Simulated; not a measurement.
Results of a calculation; reference values are marked as such.
Question: Ionisation of the lawrencium ion Lr3+, [Rn] 5f14, to Lr4+, [Rn] 5f13, under several functionals. Scalar-relativistic Kohn-Sham, spin-polarised, spherical densities, point nucleus; open shells are filled with parallel spins first (spin-orbit coupling, left out, can overturn this in heavy ions); a radial shooting solver on a logarithmic mesh with Libxc functionals. Known Delta-SCF values: RPBE 46.051 eV; SOGGA 46.041 eV. What does OLYP give, and what is its highest occupied eigenvalue?

Answer: 46.505 eV by Delta-SCF; the 5f eigenvalue is -37.894 eV. NIST: 43.6 eV (semi-empirical).

Cost: 10 timed runs behind this took 0.3 to 0.33 s of wall time each (median 0.32 s), on one thread (processor not recorded).
